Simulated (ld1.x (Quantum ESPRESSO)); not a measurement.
## An all-electron radial function and its pseudo partner (Po (Z = 84))

Columns: radius, all-electron u(r) and pseudo u(r) of the 6s shell (level -16.91 eV) of polonium in the configuration [Xe] 4f14 5d10 6s2 6p4; PBE, scalar-relativistic, TM scheme, ld1.x (Quantum ESPRESSO) 7.5.

```json
{"r (bohr)": "0.136", "all-electron": "0.1873", "pseudo": "-0.0528"}
{"r (bohr)": "0.272", "all-electron": "-0.2704", "pseudo": "-0.1066"}
{"r (bohr)": "0.408", "all-electron": "-0.0344", "pseudo": "-0.1623"}
{"r (bohr)": "0.544", "all-electron": "0.3312", "pseudo": "-0.2208"}
{"r (bohr)": "0.680", "all-electron": "0.4165", "pseudo": "-0.2829"}
{"r (bohr)": "0.816", "all-electron": "0.2644", "pseudo": "-0.3491"}
{"r (bohr)": "0.952", "all-electron": "0.0084", "pseudo": "-0.4193"}
{"r (bohr)": "1.088", "all-electron": "-0.2541", "pseudo": "-0.4923"}
{"r (bohr)": "1.224", "all-electron": "-0.4742", "pseudo": "-0.5657"}
{"r (bohr)": "1.360", "all-electron": "-0.6362", "pseudo": "-0.6357"}
{"r (bohr)": "1.496", "all-electron": "-0.7414", "pseudo": "-0.6971"}
{"r (bohr)": "1.632", "all-electron": "-0.7984", "pseudo": "-0.7444"}
{"r (bohr)": "1.768", "all-electron": "-0.8177", "pseudo": "-0.7728"}
{"r (bohr)": "1.904", "all-electron": "-0.8090", "pseudo": "-0.7796"}
{"r (bohr)": "2.040", "all-electron": "-0.7805", "pseudo": "-0.7652"}
{"r (bohr)": "2.176", "all-electron": "-0.7391", "pseudo": "-0.7330"}
{"r (bohr)": "2.312", "all-electron": "-0.6897", "pseudo": "-0.6880"}
{"r (bohr)": "2.448", "all-electron": "-0.6362", "pseudo": "-0.6360"}
{"r (bohr)": "2.584", "all-electron": "-0.5815", "pseudo": "-0.5814"}
{"r (bohr)": "2.720", "all-electron": "-0.5273", "pseudo": "-0.5273"}
{"r (bohr)": "2.856", "all-electron": "-0.4752", "pseudo": "-0.4752"}
{"r (bohr)": "2.992", "all-electron": "-0.4260", "pseudo": "-0.4260"}
{"r (bohr)": "3.128", "all-electron": "-0.3801", "pseudo": "-0.3801"}
{"r (bohr)": "3.264", "all-electron": "-0.3379", "pseudo": "-0.3379"}
{"r (bohr)": "3.400", "all-electron": "-0.2993", "pseudo": "-0.2993"}
{"r (bohr)": "3.536", "all-electron": "-0.2644", "pseudo": "-0.2644"}
```

Problem. How many radial nodes do the two functions have?

Solution. The all-electron 6s function has n − l − 1 = 5 (the table is too coarse to show those close to the nucleus); the pseudo-wave has 0, since the states of the same l below it are removed with the core.

Problem. At about which radius was the pseudo-wave matched?

Solution. 2.72 bohr. The columns agree to 0.0005 from 2.45 bohr on; several derivatives are matched, so the curves merge somewhat inside the radius.

Problem. Where does each function peak?

Solution. Outermost all-electron maximum near 1.77 bohr, pseudo maximum near 1.90 bohr (to the table’s step).

Problem. Is the pseudo-wave norm-conserving?

Solution. Yes: the TM scheme keeps the norm inside the radius equal to the all-electron one, which fixes the energy derivative of the logarithmic derivative at the level.

Cost: the run behind this took 2.8 s of wall time on one thread (processor not recorded).
